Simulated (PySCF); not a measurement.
C₇H₈ClFSi.
SMILES with atom numbers: `[CH3:1]/[CH:2]=[CH:3]/[C:4]1=[C:5]([F:6])[SiH2:7][CH:8]=[C:9]1[Cl:10]`

Cartesian coordinates in Å at the GFN2-xTB level; atoms count from 1:
```xyz
18
C7H8ClFSi angstrom
C      3.3613   -0.3143   -0.3630
C      1.8951   -0.5620   -0.3151
C      1.0018    0.3642    0.0383
C     -0.4334    0.1939    0.1048
C     -1.1680   -0.9159   -0.1397
F     -0.6162   -2.0930   -0.5030
Si    -3.0267   -0.6506    0.0896
C     -2.6288    1.1295    0.5361
C     -1.3076    1.3227    0.4807
Cl    -0.5947    2.8545    0.8294
H      3.8796   -1.0018    0.3061
H      3.6026    0.7066   -0.0765
H      3.7362   -0.4975   -1.3703
H      1.5877   -1.5590   -0.5932
H      1.3584    1.3507    0.3060
H     -3.7746   -0.8039   -1.1556
H     -3.5722   -1.4371    1.1929
H     -3.3093    1.9193    0.8009
```

NICS is the negative of the GIAO shielding at a point without a nucleus: at the ring centre (0) and 1 Å above and below it (1); zz is the component along the ring normal. Level: GIAO PBE0/pcSseg-1 (PySCF, non-relativistic, gas phase) on the GFN2-xTB geometry, one conformer.

Ring bond lengths (Å), with Mayer bond orders in brackets: C4–C5 1.353 (1.64), C5–Si7 1.891 (0.88), Si7–C8 1.878 (0.89), C8–C9 1.336 (1.80), C9–C4 1.476 (0.97).

Task: Give the NICS values of each ring in ppm.

Result: 
```json
{"ring": "C4–C5–Si7–C8–C9", "type": "5-membered ring with Si; formal bonds 2 double, 3 single", "NICS(0)": "-1.7", "NICS(1), two faces": "-1.7 / -1.7", "NICS(1)zz, two faces": "3.8 / 3.9", "rms pucker (Å)": "0.00", "centre to ring atoms, mean (Å)": "1.34"}
```

Task: What can be read from them?

Result: 
- C4–C5–Si7–C8–C9: mean NICS(1)zz 3.9 ppm, deshielded. Si7 has four or more neighbours, and the NICS criterion for π rings isn't applied.

Task: What field does 9.4 T along the ring normal induce along that normal at the second NICS(1) probe listed for ring C4–C5–Si7–C8–C9, 1 Å off the ring?

Result: NICSzz × B0 = 3.9 ppm × 9.4 T = 37 μT, along the applied field.

Task: List the ring angles and the Hirshfeld charges of the ring atoms.

Result: 
- C4–C5–Si7–C8–C9: C4 110.6° (-0.034 e), C5 113.4° (-0.007 e), Si7 87.3° (+0.345 e), C8 109.7° (-0.174 e), C9 119.0° (+0.025 e); sum 540.0° against 540° for a flat convex ring.

Task: How shielded are the nuclei of the rings and their hydrogens (means over atoms taken as equivalent)?

Result: 
| atoms | environment | σ isotropic (ppm) |
| --- | --- | --- |
| C4 | fully substituted alkene carbon | 49.8 |
| C5 | vinylic C–F carbon | 4.5 |
| Si7 | SiH2 silicon | 411.6 |
| C8 | alkene CH carbon | 72.6 |
| C9 | vinylic C–Cl carbon | 26.4 |
| H16 (×2) | Si–H hydrogen | 27.08 |
| H18 | vinylic hydrogen | 26.19 |

The PBE0/pcSseg-1 NMR shielding run behind this (18 atoms in its input) took 2 min (wall time) on one thread of Arm Neoverse N1, with a peak memory of 1.1 GiB. The host was shared, so the time is rough.
